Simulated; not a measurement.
Species: Rn X. Configuration: [Xe] 4f14 5d9.

Calculated with a radial shooting solver on a logarithmic mesh with Libxc functionals: Dirac Kohn-Sham, LB94 model potential, spin-unpolarised, spherical densities, finite nucleus; open shells fill j = l - 1/2 first; Fermi nuclear charge, rms radius 5.6915 fm.

Energy parts (hartree):
| part | energy |
|---|---|
| kinetic | 28019.1237 |
| electron-nucleus | -59818.1284 |
| Hartree | 8628.3801 |
(The LB94 potential has no energy functional, so no total or exchange-correlation energy is given.)

Orbitals (lengths in bohr, moments of r in powers of bohr; <r^-3> diverges for s and p1/2; r(max) is where P^2 peaks; r(90%) holds 90 % of the orbital's charge):
orbital	occ.	eigenvalue (hartree)	<r^-3>	r(max)	<r>	r(90%)
1s1/2	2	-3630.973	-	0.009120	0.01503	0.0276
2s1/2	2	-665.5173	-	0.05360	0.06243	0.0983
2p1/2	2	-641.3842	-	0.03881	0.05090	0.0855
2p3/2	4	-539.5494	27860	0.04703	0.06034	0.0980
3s1/2	2	-167.3310	-	0.1510	0.1623	0.239
3p1/2	2	-156.1747	-	0.1402	0.1529	0.231
3p3/2	4	-133.1643	6708	0.1566	0.1700	0.254
3d3/2	4	-114.7663	1187	0.1211	0.1472	0.229
3d5/2	6	-109.9402	946.4	0.1256	0.1523	0.235
4s1/2	2	-43.75563	-	0.3381	0.3567	0.511
4p1/2	2	-38.81940	-	0.3346	0.3562	0.517
4p3/2	4	-33.06926	1683	0.3677	0.3915	0.566
4d3/2	4	-24.99121	275.7	0.3572	0.3919	0.582
4d5/2	6	-23.91558	214.2	0.3670	0.4028	0.597
4f5/2	6	-13.37619	50.36	0.3180	0.4018	0.629
4f7/2	8	-13.11284	47.49	0.3226	0.4075	0.637
5s1/2	2	-12.41233	-	0.7152	0.7613	1.08
5p1/2	2	-10.59510	-	0.7420	0.7997	1.14
5p3/2	4	-9.33028	366.2	0.8165	0.8810	1.26
5d3/2	4	-6.67122	47.40	0.9072	1.008	1.47
5d5/2	5	-6.48932	36.39	0.9326	1.035	1.50

The highest occupied level is 5d5/2 at -176.58 eV. The density falls to 0.001 e/bohr^3 at r = 2.40 bohr. Summed over all electrons, <r^2> = 23.24 bohr^2, which gives a Langevin (diamagnetic) susceptibility term of -18.4 x 10^-6 cm^3/mol. The electron density at the nucleus is 3.762e+06 e/bohr^3. For comparison, the ionisation energy in NIST's Atomic Spectra Database is 174 eV (theoretical). In exact Kohn-Sham theory the highest level is minus the ionisation energy, but local and semilocal functionals leave it too shallow, through self-interaction and a potential that decays too fast; potentials with the right tail come closer.

Beside tabulated values, note that spin-unpolarised runs miss the spin-polarisation part of the exchange energy of open shells.

Run time: the run behind this needed 0.18 s (wall time) on one thread (processor not recorded).
